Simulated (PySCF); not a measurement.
Isomers of C4H14GaN. The calculation used PySCF 2.14.0, PBE0-D3(BJ)/def2-SVP geometry optimisation, gas phase. One conformer each; no zero-point energy, no entropy. No frequencies were run at this level. Point groups hold within 0.08 Å.

Task: Rank from lowest to highest electronic energy at this level (kcal/mol).
A. `C[NH2]->[Ga]([CH3])([CH3])[CH3]` (Ga(NH2Me)Me3)
B. `[CH3:1][CH2:2][N+:3]([CH3:4])([CH3:5])[GaH3-:6]` with C1–C2–N3–C4 177°
C. Ga(NH2tBu)H3, `[H][Ga]([H])([H])<-[NH2]C(C)(C)C`
D. `[CH3:1][CH2:2][CH2:3][N@H+:4]([CH3:5])[GaH3-:6]` with C1–C2–C3–N4 180°, C2–C3–N4–C5 -171°

Result: A (0.0), C (6.8), D (16.0), B (21.3).

```json
{"SMILES": "C[NH2]->[Ga]([CH3])([CH3])[CH3]", "E (Eh)": "-2139.57196", "E rel (kcal/mol)": "0.0", "dipole (D)": "4.55", "point group": "near Cs", "A, B, C (MHz)": "2515, 1650, 1638"}
{"SMILES": "[H][Ga]([H])([H])<-[NH2]C(C)(C)C", "E (Eh)": "-2139.56105", "E rel (kcal/mol)": "6.8", "dipole (D)": "5.45", "point group": "near Cs", "A, B, C (MHz)": "4203, 1028, 1027"}
{"SMILES": "CCC[N@H+](C)[GaH3-]", "E (Eh)": "-2139.54640", "E rel (kcal/mol)": "16.0", "dipole (D)": "5.00", "point group": "C1", "A, B, C (MHz)": "3043, 1172, 899.5"}
{"SMILES": "CC[N+](C)(C)[GaH3-]", "E (Eh)": "-2139.53796", "E rel (kcal/mol)": "21.3", "dipole (D)": "4.82", "point group": "C1", "A, B, C (MHz)": "2715, 1645, 1334"}
```

Cost: 4 timed runs behind this (PBE0-D3(BJ)/def2-SVP geometry optimisation; inputs of 20 atoms) took 1.7 to 5.9 min of wall time each, on one thread of various Arm Neoverse and Intel Xeon processors (where recorded). Some hosts were shared with other jobs, which can slow a run.
